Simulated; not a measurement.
Reactions of CH₆OSSi₂, SMILES `CS[Si]O[SiH3]`.

Calculated with an electronic-structure code (gas phase, PBE0-D4/def2-TZVP geometries, no zero-point term in ΔE). CBS: MP2 limit from def2 TZ/QZ plus the TZ coupled-cluster correction, frozen cores. This one scheme is used for every species. Double bonds are as drawn, so ΔE can hold a change between cis and trans. Functionals use def2-TZVPP. B3LYP here is the variant with VWN-RPA as its local correlation; programs differ in this. For Br, Ge outer-core shells are correlated without core-valence functions, which leaves a few kJ/mol of doubt a bond. Scalar relativity is left out up to krypton. One conformer a species, not always the lowest.

```csv
reaction,CCSD(T)/CBS(def2) (kcal/mol)
`CS[Si]O[SiH3]` + `FC1CO1` → `[SiH]O[SiH3]` + `CSC1(F)CO1`,36.9
`CS[Si]O[SiH3]` + `C/C=C\F` → `C/C=C(\F)[SiH3]` + `CS[Si]O`,22.7
`CS[Si]O[SiH3]` + `C[S][Ge][Cl]` → `CS[Si]SC` + `[SiH3][O][Ge][Cl]`,12.5
`CS[Si]O[SiH3]` + `N=C([SiH3])S` → `N=C([SiH3])S[SiH3]` + `CS[Si]O`,10.1
`CS[Si]O[SiH3]` + `[SH][Ge][Br]` → `[SiH3]O[Si]Br` + `C[S][Ge][SH]`,?
`CS[Si]O[SiH3]` + `CCC(=O)OC` → `CCOC(=O)CC` + `[SiH3]O[Si]S`,-5.0
`CS[Si]O[SiH3]` + `S[SiH2]S` → `CS[Si]S` + `[SiH3]O[SiH2]S`,?
`CS[Si]O[SiH3]` + `S[SiH2]Cl` → `[SiH3]S[SiH2]Cl` + `CS[Si]O`,6.7
`CS[Si]O[SiH3]` + CH₃SH → `CS[Si]SC` + `O[SiH3]`,13.7
`CS[Si]O[SiH3]` + `CC(C)Cl` → `CS[Si]Cl` + `CC(C)O[SiH3]`,?
```

Task: Fill in the missing values. (An estimate is asked.)

Result: The calculation gave: `CS[Si]O[SiH3]` + `[SH][Ge][Br]` → `[SiH3]O[Si]Br` + `C[S][Ge][SH]`: -4.2 kcal/mol; `CS[Si]O[SiH3]` + `S[SiH2]S` → `CS[Si]S` + `[SiH3]O[SiH2]S`: -5.8 kcal/mol; `CS[Si]O[SiH3]` + `CC(C)Cl` → `CS[Si]Cl` + `CC(C)O[SiH3]`: +8.3 kcal/mol.

Largest T1 diagnostic: 0.015, for `CS[Si]SC`.

Wall-clock times of runs on species here (4 to 17 atoms): PBE0-D4/def2-TZVPP single point (28 runs), 0.35 to 8.5 s each on 2 to 4 threads, plus one NVIDIA H100 GPU for one of the runs; PBE0-D4/def2-TZVP vibrational analysis (20 runs), 7.5 s to 4.1 min each on 2 to 4 threads, plus one NVIDIA H100 GPU for one of the runs. They ran on various AMD EPYC, Arm Neoverse and Intel Xeon processors (where recorded). Some hosts and some GPUs were shared, so the times are rough. The program was a development build.
